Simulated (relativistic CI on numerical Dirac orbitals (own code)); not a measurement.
One change at a time: Md2+

Base calculation: Dirac-Coulomb-Breit CI, orbitals from a KLI potential per configuration, model QED, valence Slater integrals scaled by 0.85, P86 correlation energy added to each configuration.

CI space (outside the closed core [Xe] 4f14 5d10 6s2): 5f¹³6p⁶, 5f¹²6p⁶7s, 5f¹²6p⁶6d, 5f¹²6p⁶7p, 5f¹¹6p⁶7s², 5f¹¹6p⁶6d7s, 5f¹²6p⁶8s, 5f¹²6p⁶6f, 5f¹³6p⁵6d, 5f¹²6p⁶7d, 5f¹²6p⁶8p, 5f¹¹6p⁶7s7p, 5f¹²6p⁶8d, 5f¹²6p⁶7f, 5f¹²6p⁶5g, 5f¹²6p⁶8f. Levels of other configurations are missing.

Variants: (1) valence Slater integrals scaled by 0.75; (2) self-excluded LDA correlation estimate. Shifts of the energy above 5f¹³6p⁶ ²F°7/2, in cm⁻¹, for the lowest level and the first level of each name with at least 55 % of one term (blank where a level changes its place among those of its configuration and J or its character, or is not in the variant):

| Level | Base | Δ(1) | Δ(2) |
| --- | --- | --- | --- |
| 5f¹³6p⁶ ²F°7/2 | 0.0 | 0.0 | 0.0 |
| 5f¹³6p⁶ ²F°5/2 | 15674.9 | -111.6 | +4.7 |
| 5f¹²6p⁶7s ⁴H13/2 | 24678.4 | +1077.4 | +174.4 |
| 5f¹²6p⁶7s ²H11/2 | 25829.2 | +930.7 | +175.5 |
| 5f¹²6p⁶6d ⁴F9/2 | 31332.6 | +1575.7 | -89.2 |
| 5f¹²6p⁶6d ⁴G11/2 | 35343.1 | +1304.5 | -148.9 |
| 5f¹²6p⁶6d ⁴K17/2 | 37169.4 | +1295.6 | -153.6 |
| 5f¹²6p⁶7s ⁴H11/2 | 40458.2 | +994.6 | +167.5 |
| 5f¹²6p⁶7s ⁴H9/2 | 40513.3 | +982.0 | +130.5 |
| 5f¹²6p⁶6d ⁴I15/2 | 41174.4 | +849.3 | -154.8 |
| 5f¹²6p⁶6d ²D3/2 | 43379.8 | +473.2 | -130.8 |
| 5f¹²6p⁶6d ⁴K13/2 | 49899.0 | +1300.7 | -153.7 |
| 5f¹²6p⁶6d ⁴K15/2 | 53407.7 | +1177.9 | -153.6 |
| 5f¹²6p⁶6d ⁴I13/2 | 56971.2 | +756.7 | -153.8 |

Correlation outside the listed configurations is missing or only estimated: errors of thousands of cm⁻¹ between configurations and terms are usual at this charge. Rates and lifetimes follow the computed energies and can be off by large factors. The fine structure of a lone outer electron comes out too small, for d and f at times inverted, and misplaced configurations move strength between like terms.

Ionisation energy from the two ground configurations alone: base 23.72 eV; valence Slater integrals scaled by 0.75 23.83 eV; self-excluded LDA correlation estimate 23.98 eV. The NIST ASD value (semi-empirical) is 24.3 eV. The gap of more than 2 % comes from missing correlation, or from a tabulated value that is itself an estimate.

LS names give the leading component of a level, which can be under half, so a name can repeat, a term be missing and a line seem to break the LS rules.

Time and hardware: 3 timed runs behind this took 3.8 s of wall time each, on one thread (processor not recorded).
